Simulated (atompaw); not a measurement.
Building the PAW (atompaw) potential for neptunium (PBEsol, scalar-relativistic).

The input file (atompaw 4.2.0.5):

```
Np 93
GGA-PBESOL scalarrelativistic loggrid 2001 logderivrange -6 5 276
7 7 6 5 0 0
7 0 1.5
7 1 0
6 2 1
5 3 4
0 0 0
c
c
c
c
c
v
v
c
c
c
c
v
v
c
c
c
v
c
v
3
3.00 2.90 2.40 2.00
n
n
y
0.6
n
y
3.45
n
custom rrkj vanderbiltortho sinc
4 1 troulliermartins
1.75
2.10
3.00
3.00
3.00
3.00
3.00
1.40
PWSCFOUT
UPFDX 0.0125d0 UPFXMIN -7.d0 UPFZMESH 93.d0
END
```

Command:

```bash
atompaw < Np.input > Np.log
```

Resulting log (summary file):

```
[... start of the log left out ...]
         rc =    3.0198416647926356
        irc =         1529
   rc_shape =    2.9168132863624576
    rc_vloc =    2.4015151247565392
    rc_core =    2.0048957847488138
   Vloc: Norm-conserving Troullier-Martins with l= 4;e=   1.0000E+00
   Projector type: RRKJ pseudization + Vanderbilt ortho.
   Sinc^2 compensation charge shape zeroed at   2.9168E+00

 Number of basis functions     8
 No.   n  nodes  l      Energy         Cp coeff         Occ
  1    6    5    0   -0.3893707E+01  0.3596554E+01  0.2000000E+01
  2    7    6    0   -0.5024432E+00  0.1718838E+02  0.1500000E+01
  3    6    4    1   -0.1982798E+01 -0.2339079E+01  0.6000000E+01
  4    7    5    1   -0.2309235E+00 -0.1774844E+01  0.0000000E+00
  5    6    3    2   -0.3675206E+00 -0.2380889E+03  0.1000000E+01
  6  999    4    2    0.6000000E+00 -0.1824379E-01  0.0000000E+00
  7    5    1    3   -0.5321294E+00 -0.3553097E+01  0.4000000E+01
  8  999    2    3    0.3450000E+01 -0.4526790E-02  0.0000000E+00

 Eigenvalues of overlap operator (in the basis of projectors):
    1       -1.93082303E-01
    2        5.62809433E-04
    3        1.31595969E-02
    4        6.10114789E-02
    5        2.31895672E+01
    6        4.95662070E+01
    7        8.52652557E+02
    8        1.67332124E+03

The overlap operator has at least one negative eigenvalue!
It might be not positive definite...
Program is stopping.
This probably means that your projectors are too similar
or that your PAW basis is incomplete.
Advice: try to change your input parameters (f.i. : reference energies).
```

The run stopped because the overlap operator built from these waves and projectors is not positive definite.

The run took about 9 s on one core of a shared server CPU.
